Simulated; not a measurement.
Species: GaF, charge 0, multiplicity 3. This triplet is an excited state (the ground state of GaF is a closed-shell singlet), so its electron affinity exceeds that of the ground state by the singlet-triplet gap. A positive value therefore does not show that the anion is bound: if it is smaller than that gap, the anion lies above singlet GaF plus a free electron, and the number depends on the basis even with aug- sets.
Geometry from a B3LYP-D3(BJ)/def2-TZVP optimisation:
```
F
Ga 1 1.7815
```
Charge 0, spin multiplicity 3.

Wanted: vertical electron affinity (to the doublet state of charge -1; a negative value means that the extra electron is unbound and the number depends on the basis; each state is the SCF solution reached for its spin), in eV. Cores are frozen in MP2, double hybrids, RPA and coupled cluster. Open shells: UHF or UKS. Spin-orbit coupling is left out. Frozen are the shells of the preceding noble gas and the d and f shells that filled before the atom's block. Non-relativistic. Rows without aug- sets lack part of the diffuse shells that anions need, so they hang on the basis. CBS marks a two-point X^-3 extrapolation of the correlation energy; Hartree-Fock from the larger set.

| level | program | vertical electron affinity (eV) |
|---|---|---|
| PBE0/def2-TZVPD | unnamed code | 3.47 |
| BHLYP/def2-TZVPD | unnamed code | 3.49 |
| CAM-B3LYP/def2-TZVPD | unnamed code | 3.71 |

**Question.** Predict the CCSD(T)/CBS(aug-cc-pVTZ,aug-cc-pVQZ) result.

**Answer.** 3.61 eV, so CAM-B3LYP/def2-TZVPD differs from it by 0.10 eV.
